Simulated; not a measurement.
Consider the cleavage of the Sn–Si bond: `[F][SnH]([SiH3])[Cl]` + `OC(F)(F)F` → `[F][SnH]([Cl])[O]C(F)(F)F` + SiH₄.

Program: an electronic-structure code. Geometries: PBE0-D4/def2-TZVP. ΔE: electronic, gas phase. CBS: MP2 limit from def2 TZ/QZ plus the TZ coupled-cluster correction, frozen cores. This one scheme is used for every species. Functionals use def2-TZVPP. Elements past krypton have def2 core potentials. For Sn outer-core shells are correlated without core-valence functions, which leaves a few kJ/mol of doubt a bond. One conformer a species, not always the lowest.

```
             level  ΔE (kJ/mol)  difference from CCSD(T)/CBS
            PBE-D4         19.6                         16.6
         r2SCAN-D4          7.6                          4.6
           PBE0-D4         20.1                         17.1
           ωB97X-V          1.8                         -1.2
           ωB97M-V          4.3                          1.3
     HF/def2-TZVPP         -2.7                         -5.7
SCS-MP2/def2-TZVPP         -2.9                         -5.9
CCSD(T)/def2-TZVPP          1.2                         -1.8
SCS-MP2/def2-QZVPP         -2.8                         -5.8
      HF/CBS(def2)         -6.2                         -9.2
       CCSD(T)/CBS          3.0                            0
```

Largest T1 diagnostic among the species: 0.013.

The D4 term adds −4.4 kJ/mol with B3LYP and −2.5 kJ/mol with PBE0; it sums over pairs of atoms, weighted by their polarisabilities, and B3LYP, whose exchange is more repulsive, gets the larger term. In def2-TZVPP, CCSD(T) changes the Hartree–Fock value by +3.9 kJ/mol (the triples alone add −1.5 kJ/mol) and MP2 changes it by +4.5 kJ/mol.

B3LYP here is the variant with VWN-RPA as its local correlation; programs differ in this.

CCSD(T)/CBS has its own doubt, a few kJ/mol and more with outer-core shells, so smaller differences from it don't rank the levels.

Wall-clock times of runs on species here (5 to 9 atoms): PBE-D4/def2-TZVPP single point (4 runs), 0.6 to 3.3 s each on 2 to 4 threads, plus one NVIDIA H100 GPU for one of the runs; B97M-V/def2-TZVPP single point (3 runs), 2 to 3.9 s each on 2 to 4 threads; CCSD(T)/def2-QZVPP single point, 12 s on 2 threads; PBE0-D4/def2-TZVP vibrational analysis (3 runs), 9 to 60 s each on 2 to 4 threads. The processor was AMD EPYC 7R13 (where recorded). Some hosts and some GPUs were shared, and the program was a development build.
